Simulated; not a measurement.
Species: Bi III. Configuration: [Hg] 6p1. Method: Dirac Kohn-Sham, PBE, spin-unpolarised, spherical densities, finite nucleus; open shells fill j = l - 1/2 first; Fermi nuclear charge, rms radius 5.5211 fm; computed with a radial shooting solver on a logarithmic mesh with Libxc functionals.

Normalised radial functions P(r) = r R(r) (large component), r in bohr:

r	5p1/2
0.001575	0.0206
0.002168	0.0290
0.002986	0.0414
0.004145	0.0602
0.005709	0.0871
0.007861	0.1256
0.01083	0.1778
0.01491	0.2420
0.02053	0.3067
0.02827	0.3429
0.03894	0.3003
0.05362	0.1258
0.07385	-0.1742
0.1025	-0.4498
0.1412	-0.3941
0.1944	0.1117
0.2677	0.6496
0.3687	0.4988
0.5077	-0.3976
0.6992	-1.1733
0.9629	-1.1459
1.326	-0.6079
1.826	-0.1818
2.515	-0.0282
3.491	-0.0017
4.808	0.0000
6.621	0.0000
9.118	0.0000
12.56	0.0000

5p1/2: eigenvalue -130.91 eV, 3 radial nodes at r = 0.0620, 0.184, 0.448 bohr, <r> = 0.885 bohr, 90 % of the charge inside 1.27 bohr.

Cost: the calculation behind this took 0.25 s of wall time on one thread (processor not recorded).
